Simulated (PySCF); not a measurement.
This PySCF input asks for the NMR shieldings of `O=C1[CH2][Ge@@H]([GeH3])[C](=O)O1`, C3H6Ge2O3; the geometry comes from GFN2-xTB.

```python
import basis_set_exchange as bse
import numpy as np
from pyscf import gto, dft
from pyscf.prop import nmr

atoms = """
O    -2.722841    0.940239   -1.048614
C    -1.961274    0.492661   -0.248746
C    -1.264485   -0.832723   -0.348680
Ge    0.457464   -0.514223    0.600684
Ge    2.289587    0.075174   -0.849841
C    -0.544165    0.918312    1.578559
O    -0.285137    1.468012    2.603215
O    -1.669761    1.219431    0.882706
H    -1.247961   -1.142394   -1.391409
H    -1.856077   -1.562143    0.209068
H     0.731986   -1.658627    1.557149
H     3.453852    0.643709   -0.105380
H     1.846472    1.082503   -1.864282
H     2.771661   -1.130403   -1.596595
"""
names = dict.fromkeys(["O", "C", "Ge", "H"], "pcSseg-1")
basis = {el: gto.basis.parse(bse.get_basis(n, elements=[el], fmt="nwchem")) for el, n in names.items()}
mol = gto.M(atom=atoms, basis=basis, charge=0, verbose=0)
mf = dft.RKS(mol, xc="PBE0")
mf.grids.level = 2
mf.grids.alignment = dft.numint.BLKSIZE   # the property module wants whole blocks of grid points
mf.conv_tol = 1e-9
mf.kernel()

calc = nmr.RKS(mf)   # GIAO
C = mf.mo_coeff
Co = C[:, mf.mo_occ > 0]
resp = mf.gen_response(singlet=True, hermi=2)
def vind(x):   # induced exchange potential for any number of trial vectors
    d = np.einsum("pi,xij,qj->xpq", C, 2 * x.reshape(-1, C.shape[1], Co.shape[1]), Co, optimize=True)
    return np.einsum("xpq,pi,qj->xij", resp(d - d.transpose(0, 2, 1)), C, Co, optimize=True).ravel()
mo1, _ = nmr.rhf.solve_mo1(calc, with_cphf=vind)
sigma = calc.kernel(mo1)
for i, s in enumerate(sigma):   # ppm
    w = np.linalg.eigvalsh((s + s.T) / 2)
    print("%2d %-2s iso %8.1f  s11 %8.1f  s22 %8.1f  s33 %8.1f" % (i, mol.atom_pure_symbol(i), w.mean(), *w))
```

Problem. Give the expected output.

Solution. 
```
 0 O  iso   -169.7  s11   -535.7  s22   -251.5  s33    278.0
 1 C  iso     11.4  s11   -103.8  s22     58.2  s33     79.7
 2 C  iso    160.7  s11    132.6  s22    156.4  s33    193.1
 3 Ge iso   1501.8  s11   1420.7  s22   1464.9  s33   1619.9
 4 Ge iso   1667.0  s11   1643.1  s22   1658.5  s33   1699.3
 5 C  iso      3.9  s11   -106.4  s22     54.7  s33     63.3
 6 O  iso   -226.2  s11   -693.6  s22   -262.2  s33    277.3
 7 O  iso    -43.7  s11   -207.9  s22    -73.0  s33    149.8
 8 H  iso     29.2  s11     24.4  s22     28.1  s33     35.1
 9 H  iso     28.9  s11     24.3  s22     26.7  s33     35.7
10 H  iso     26.9  s11     20.5  s22     21.4  s33     38.7
11 H  iso     28.1  s11     21.0  s22     22.5  s33     40.9
12 H  iso     28.2  s11     20.9  s22     23.5  s33     40.2
13 H  iso     28.2  s11     21.3  s22     22.6  s33     40.6
```

These numbers come from an equivalent density-fitted implementation of the same equations, which agrees with the script to about 0.01 ppm for H and up to a few tenths of a ppm for heavy atoms, so last digits may differ.

Relativistic effects, spin–orbit coupling among them, are left out; they matter for Ge and for the light atoms bonded to it.

Size and cost of the density-fitted run: 214 basis functions, 45 s wall time on 1 thread of an Arm Neoverse V2, shared host; peak memory 1.1 GiB.
